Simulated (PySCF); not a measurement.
**Removal energies of Rn(50+) from EOM-IP-GCCSD**

Reference: closed-shell Rn(50+), [Kr]; one electron is removed. Calculated with PySCF 2.14, two-component X2C-1e with screened spin-orbit coupling, an uncontracted even-tempered set (18 s from 3.2 bohr⁻², ratio 2.6; 16 p from 4.1 bohr⁻², ratio 2.6; 11 d from 4.1 bohr⁻², ratio 2.6; 5 f from 4.2 bohr⁻², ratio 2.8); frozen [Ar] 3d10; the 114 highest virtual spinors dropped; of the others 74 kept and the rest restored at second order. No Breit or QED terms. Binding energies in eV.

```tsv
level	Koopmans
4p1/2	3156.3
4p3/2	2943.6
```

How does correlation move these levels?

4p1/2: second order 3156.4, EOM-CCSD 3156.3; 4p3/2: second order 2944.7, EOM-CCSD 2944.8.

For comparison, the ionisation energy of Rn(50+) is 2944 ± 4 eV (theoretical estimate listed by NIST; NIST Atomic Spectra Database, ionization energies).

The PySCF run behind this needed 2.7 s of wall time on one thread of Arm Neoverse V1. The host was shared with other jobs. Work shared with other runs, such as the integrals, isn't counted.
